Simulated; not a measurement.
Reactions of H$_{3}$MgNS (`[NH2][Mg][SH]`).

Program: an electronic-structure code. Geometries: PBE0-D4/def2-TZVP. ΔE: electronic, gas phase. CCSD(T)/CBS adds triple-zeta CCSD(T) − MP2 to the extrapolated MP2 energy (def2 sets, frozen cores). This one scheme is used for every species. DFT in def2-TZVPP. B3LYP here is the variant with VWN-RPA as its local correlation; programs differ in this. For Mg outer-core shells are correlated without core-valence functions, which leaves a few kJ/mol of doubt a bond. Each species was taken in one conformer, which may not be the lowest.

```json
{"reaction": "`[NH2][Mg][SH]` + H₂ → `[NH2][MgH]` + H₂S", "CCSD(T)/CBS(def2) (eV)": "1.22"}
{"reaction": "`[NH2][Mg][SH]` + CH₃OH → `C[O][Mg][SH]` + NH₃", "CCSD(T)/CBS(def2) (eV)": "?"}
{"reaction": "`[NH2][Mg][SH]` + `[SiH3]N[SiH3]` → `[NH2][Mg][N]([SiH3])[SiH3]` + H₂S", "CCSD(T)/CBS(def2) (eV)": "0.34"}
{"reaction": "`[NH2][Mg][SH]` + H₂ → `[MgH][SH]` + NH₃", "CCSD(T)/CBS(def2) (eV)": "0.43"}
```

Question: Fill in the missing values. (Estimate.)

Answer: the program gave: `[NH2][Mg][SH]` + CH₃OH → `C[O][Mg][SH]` + NH₃: -0.65 eV.

Largest T1 diagnostic: 0.011, for `C[O][Mg][SH]`.

Wall times of runs on species here (2 to 13 atoms): PBE0-D4/def2-TZVPP single point (10 runs), 0.05 to 23 s each on 2 threads; PBE0-D4/def2-TZVP vibrational analysis (10 runs), 0.15 s to 4.4 min each on 2 threads, plus one NVIDIA H100 GPU for one of the runs. The processor was AMD EPYC 7R13 (where recorded). Some hosts and some GPUs were shared, and the program was a development build.
